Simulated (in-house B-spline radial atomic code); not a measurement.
Fm98+: 1s2

Method: Dirac-Kohn-Sham BLYP, spherical fractional occupations, Fermi nucleus of rms radius 5.88517 fm. Calculated with a B-spline radial code for spherical atoms.

Effective charges: Z_r = [3n² - l(l+1)]/(2<r>) from the radius, Z_e = n√(-2ε) from the energy, and Slater's rules. Values are occupation-weighted means over j. An effective charge above Z reflects the relativistic contraction of the inner shells.

```json
{"shell": "1s", "electrons": "2", "ε (eV)": "-158180", "<r> (bohr)": "0.01194", "Z_r": "125.58", "Z_e": "107.82", "Slater": "99.70"}
```

The least bound orbital is 1s1/2 at -158200 eV, and it is also the most diffuse (<r> = 0.01194 bohr).

For the 1s electron the small component carries 15.6 % of the norm, the zero-frequency Breit interaction raises the level by 440.7 eV, self-energy by 500.2 eV, and vacuum polarisation lowers it by 142.4 eV.

Cost: the calculation behind this took 0.31 s (wall time) on one thread (processor not recorded).
